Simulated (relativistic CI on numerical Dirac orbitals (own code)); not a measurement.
Sensitivity of the levels of Bh51+ to α and to the nuclear radius

These numbers are calculated, not measured: Dirac-Coulomb-Breit CI, orbitals from a KLI potential per configuration, derivatives by finite differences, unscaled Slater integrals, QED left out (own radial code, finite nucleus).

Configurations in the expansion (outside the closed core [Ar] 3d10): 4s2.4p6.4d10.4f10, 4s2.4p6.4d9.4f11, 4s2.4p5.4d10.4f11, 4s.4p6.4d10.4f11, 4p6.4d10.4f12, 4p6.4d10.4f10.5s2. Levels of other configurations are missing.

With x = (α/α₀)² − 1 an excitation energy changes as ω = ω₀ + qx; K = 2q/ω₀ is the relative enhancement. Terms are leading LS components, so labels can repeat. The field-shift factor is F = δν/δ⟨r²⟩ for the transition from the lowest level.

Lowest level 4s2.4p6.4d10.4f10 5I_8.

```csv
Level,ω₀ (cm⁻¹),q (cm⁻¹),K,F (GHz/fm²)
4s2.4p6.4d10.4f10 3G_5,64268,2556,0.0795,3.7
4s2.4p6.4d10.4f10 3D_2,74030,1670,0.0451,3.78
4s2.4p6.4d10.4f10 3H_6,109891,15770,0.287,9.11
4s2.4p6.4d10.4f10 3F_4,125827,13500,0.215,9.32
4s2.4p6.4d10.4f10 3F_4,132866,9395,0.141,8.9
4s2.4p6.4d10.4f10 1D_2,185548,24160,0.26,14.8
4s2.4p6.4d10.4f10 5I_7,229480,229400,2,63.9
4s2.4p6.4d10.4f10 5I_8,262305,218500,1.67,63.7
4s2.4p6.4d10.4f10 3P_0,283651,40990,0.289,23.6
4s2.4p6.4d10.4f10 5F_5,289909,234700,1.62,68.1
4s2.4p6.4d10.4f10 3G_4,292856,230300,1.57,67.3
4s2.4p6.4d10.4f10 5G_6,298094,232100,1.56,68.3
4s2.4p6.4d10.4f10 3L_9,301645,216900,1.44,65.9
```

At this charge energies of transitions that change n are usually good to better than 1 %, and those within a shell (Δn = 0) to a few per cent.
